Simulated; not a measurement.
Reactions of H5PSeSi (`P[SiH2][SeH]`).

Program: an electronic-structure code. Geometries: PBE0-D4/def2-TZVP. ΔE: electronic, gas phase. CBS: MP2 limit from def2 TZ/QZ plus the TZ coupled-cluster correction, frozen cores. This one scheme is used for every species. Functionals use def2-TZVPP. Elements past krypton have def2 core potentials. For Br, Ge, Se, Te outer-core shells are correlated without core-valence functions, which leaves a few kJ/mol of doubt a bond. Scalar relativity is left out up to krypton. Each species was taken in one conformer, which may not be the lowest.

| reaction | PBE0-D4 (kcal/mol) | PBE-D4 (kcal/mol) | CCSD(T)/CBS(def2) (kcal/mol) |
| --- | --- | --- | --- |
| `P[SiH2][SeH]` + `O=[C]([AlH2])O[SiH3]` → `O=C([SeH])O[SiH3]` + `[AlH2][SiH2]P` | 14.5 | 13.3 | 18.6 |
| `P[SiH2][SeH]` + `[CH2]1[CH2][GeH2]1` → `[SeH][CH]1[CH2][GeH2]1` + `[SiH3]P` | 25.9 | 25.1 | 24.9 |
| `P[SiH2][SeH]` + `COCF` → `COC[SeH]` + `F[SiH2]P` | -14.5 | -15.0 | -17.8 |
| `P[SiH2][SeH]` + `N[SiH3]` → `[SiH3]NP` + `[SiH3][SeH]` | 11.4 | 12.0 | 9.8 |
| `P[SiH2][SeH]` + NH₃ → `N[SiH2][SeH]` + PH₃ | -5.5 | -4.7 | -7.2 |
| `P[SiH2][SeH]` + `O[SiH2]F` → `O[SiH](F)[SeH]` + `[SiH3]P` | -1.7 | -2.0 | -1.0 |
| `P[SiH2][SeH]` + HBr → `[SeH][SiH2]Br` + PH₃ | -15.8 | -15.0 | -17.3 |
| `P[SiH2][SeH]` + H₂Te → `[SeH][SiH2][TeH]` + PH₃ | -8.7 | -8.3 | -9.8 |
| `P[SiH2][SeH]` + `C[SiH2]O` → `C[SiH2]OP` + `[SiH3][SeH]` | 10.8 | 11.4 | 8.6 |
| `P[SiH2][SeH]` + `O=CO[SiH3]` → `O=C([SeH])O[SiH3]` + `[SiH3]P` | 20.2 | 18.4 | 21.4 |

Largest T1 diagnostic: 0.016, for `O=[C]([AlH2])O[SiH3]`.

Wall times of runs on species here (2 to 11 atoms): PBE-D4/def2-TZVPP single point (25 runs), 0.3 to 4.2 s each; PBE0-D4/def2-TZVPP single point (25 runs), 0.25 to 5.5 s each; CCSD(T)/def2-TZVPP single point (25 runs), 0.75 s to 5.8 min each; PBE0-D4/def2-TZVP vibrational analysis (20 runs), 1.5 s to 2.6 min each. They ran on 2 to 4 threads of various AMD EPYC, Arm Neoverse and Intel Xeon processors (where recorded). Some hosts were shared with other jobs. The program was a development build.
